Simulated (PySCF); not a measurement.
Method: PBE-D3(BJ)/def2-TZVP // PBE0-D3(BJ)/def2-SVP (PySCF). Gas-phase values, no solvent. One relaxed conformer stands for a flexible species; it need not be the lowest. Excitations are Tamm–Dancoff values on a coarser integration grid. The basis has no diffuse functions, so Rydberg states are missing or too high.

Reference species (SMILES): `CO[Si](I)(I)I` (C–O–Si–I torsion 60°) (neutral, multiplicity 1).

```json
{
  "LUMO": "-2.77 eV",
  "HOMO–LUMO gap": "3.66 eV",
  "S1 excitation (TDA)": "3.80 eV",
  "S1–T1 gap (TDA)": "0.28 eV"
}
```

Changed species: `CO[Si](I)(I)OC` (C–O–Si–I torsion 180°, I–Si–O–C torsion -62°) (2 of 4 OCH3 replaced by I; the reference has 3 of 4 OCH3 replaced by I).

### Question
Predict the effect on the LUMO, HOMO–LUMO gap, S1 excitation (TDA) and S1–T1 gap (TDA).

### Answer
the LUMO rises by 0.85 eV, to -1.92 eV; the HOMO–LUMO gap goes up by 0.81 eV, to 4.47 eV; the S1 excitation (TDA) increases by 0.88 eV, to 4.68 eV; the S1–T1 gap (TDA) rises by 0.12 eV, to 0.40 eV.
